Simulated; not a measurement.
Input (B2PLYP/def2-TZVPD):

Input:
```yaml
crystal:
  periodic: [false, false, false]
  atoms:
    - {symbol: C, position_ang: [2.51877549, -0.25736587, 0.21660325]}
    - {symbol: C, position_ang: [1.15759880, -0.37143427, 0.20793540]}
    - {symbol: C, position_ang: [0.20241614, 0.61978070, -0.25866838]}
    - {symbol: C, position_ang: [-1.14764683, 0.58559799, -0.30021225]}
    - {symbol: C, position_ang: [-2.01532063, -0.55298305, 0.15415027]}
    - {symbol: H, position_ang: [2.76363021, 0.75080772, -0.20703965]}
    - {symbol: H, position_ang: [0.70520986, -1.29680423, 0.58659423]}
    - {symbol: H, position_ang: [0.67410695, 1.53038168, -0.63129007]}
    - {symbol: H, position_ang: [-1.67564309, 1.45154281, -0.69549726]}
    - {symbol: H, position_ang: [-2.71143851, -0.24929077, 0.94805882]}
    - {symbol: H, position_ang: [-2.63398510, -0.95149831, -0.66175544]}
    - {symbol: H, position_ang: [-1.41681820, -1.37671172, 0.54207964]}
basis:
  gaussian:
    orbitals: def2-TZVPD
hamiltonian:
  xc: {name: B2PLYP}
total_charge: -1
magnetization: {spin_polarized: false}
correlation: {electrons: outside_noble_gas}
```

Output:

```
Functional definition: B2PLYP
integrals: 0.61 GiB planned
1694 factors; integrals over basis functions are off by at most 9.8e-4 eV
mean field: 1.52 GiB planned
mean field evaluation 1: about -5281.3400 eV, gradient 4.1e1 eV
mean field evaluation 2: about -5281.3665 eV, gradient 4.1e1 eV
mean field evaluation 4: about -5283.6427 eV, gradient 2.7e1 eV
mean field evaluation 8: about -5286.1220 eV, gradient 2.9e-1 eV
mean field evaluation 16: about -5286.1231 eV, gradient 3.7e-4 eV
mean field -5286.12307968 eV, -194.2614401152 hartree, gradient 5.7e-6 eV, S^2 0.000000; 0 other end points of the search recorded, 0 dependent functions left out
5 core orbitals not correlated
reference -5286.12327242 eV, -194.2614471983 hartree; 14, 14 occupied and 229, 229 virtual orbitals, 1694 factors
second order -27.42212945 eV of doubles, -0.00000000 eV of singles
Total energy: -5293.52724737 eV, -194.5335382592 hartree
```

It need not be the lowest isomer of its formula. Whether it binds its extra electron was not tested at this geometry.
